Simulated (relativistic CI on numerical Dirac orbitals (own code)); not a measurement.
## One change at a time: Fm⁷²⁺

Base calculation: Dirac-Coulomb-Breit CI, KLI orbitals optimised for each configuration, a model potential for QED, unscaled Slater integrals.

Configurations in the expansion (outside the closed core [Ne]): 3s2 3p6 3d10, 3s2 3p6 3d9 4s, 3s2 3p6 3d9 4p, 3s2 3p6 3d9 4d, 3s2 3p5 3d10 4s, 3s2 3p6 3d9 4f, 3s2 3p6 3d8 4s2, 3s2 3p5 3d10 4p, 3s2 3p6 3d8 4s 4p, 3s2 3p5 3d10 4d, 3s2 3p6 3d9 5s, 3s2 3p6 3d8 4s 4d, 3s2 3p6 3d8 4p2, 3s2 3p5 3d10 4f, 3s 3p6 3d10 4s, 3s2 3p5 3d9 4s2, 3s2 3p6 3d9 5p, 3s2 3p6 3d8 4p 4d, 3s2 3p6 3d9 5d, 3s2 3p5 3d9 4s 4p, 3s2 3p6 3d9 5f, 3s 3p6 3d10 4p, 3s2 3p6 3d9 5g, 3s2 3p6 3d8 4d2, 3s2 3p5 3d9 4s 4d, 3s2 3p5 3d9 4p2, 3s2 3p4 3d10 4s2, 3s 3p6 3d10 4d, 3s 3p6 3d9 4s2, 3s2 3p6 3d9 6s, 3s2 3p5 3d10 5s, 3s2 3p5 3d9 4p 4d, 3s2 3p6 3d9 6p, 3s 3p6 3d10 4f, 3s2 3p5 3d10 5p, 3s2 3p6 3d9 6d. Levels of other configurations are missing.

Variants: (1) Breit term removed; (2) non-relativistic limit. Shifts of the energy above 3s2 3p6 3d10 1S_0, in eV, for the lowest level and the first level of each name with at least 55 % of one term (blank where a level changes its place among those of its configuration and J or its character, or is not in the variant):

```
                Level     Base   Δ(1)     Δ(2)
    3s2 3p6 3d10 1S_0     0.00   0.00     0.00
  3s2 3p6 3d9 4s 3D_3  3217.51  +2.96  +744.47
  3s2 3p6 3d9 4s 1D_2  3220.67  +2.72         
  3s2 3p6 3d9 4s 3D_1  3497.75  +7.13  +464.23
  3s2 3p6 3d9 4s 3D_2  3499.47  +7.44         
 3s2 3p6 3d9 4p 3F°_2  3666.01  +3.48  +423.26
 3s2 3p6 3d9 4p 3F°_4  3903.61  +4.06  +185.66
 3s2 3p6 3d9 4p 1P°_1  3907.56  +3.50  +190.21
 3s2 3p6 3d9 4p 3D°_3  3911.66  +3.58         
3s2 3p5 3d10 4s 3P°_2  4082.81  +9.55  +414.98
3s2 3p5 3d10 4s 1P°_1  4088.46  +9.60         
 3s2 3p6 3d9 4p 3P°_0  4179.59  +7.53   -95.89
  3s2 3p6 3d9 4d 1P_1  4236.62  +6.84   +67.29
  3s2 3p6 3d9 4d 3G_5  4239.46  +7.35   +63.64
  3s2 3p6 3d9 4d 3D_3  4246.08  +6.48   +60.38
  3s2 3p6 3d9 4d 3F_4  4248.91  +6.59         
  3s2 3p6 3d9 4d 3P_0  4287.40  +5.67   +16.58
  3s2 3p6 3d9 4d 3G_3  4418.25  +9.89         
  3s2 3p6 3d9 4d 3F_2  4427.90  +9.15  -115.05
 3s2 3p6 3d9 4f 3P°_0  4469.93  +5.24   +61.74
  3s2 3p6 3d9 4d 1S_0  4472.39  +8.30   -79.80
 3s2 3p6 3d9 4f 3P°_1  4475.80  +6.25   +55.87
```

At this charge energies of transitions that change n are usually good to better than 1 %, and those within a shell (Δn = 0) to a few per cent.

Ionisation energy from the two ground configurations alone: base 9194.99 eV; Breit term removed 9205.08 eV. The NIST ASD value (theoretical) is 9200 eV.

LS names give the leading component of a level, which can be under half, so a name can repeat, a term be missing and a line seem to break the LS rules.

Time and hardware: 3 timed runs behind this took 1.4 to 4 s of wall time each, on one thread (processor not recorded).
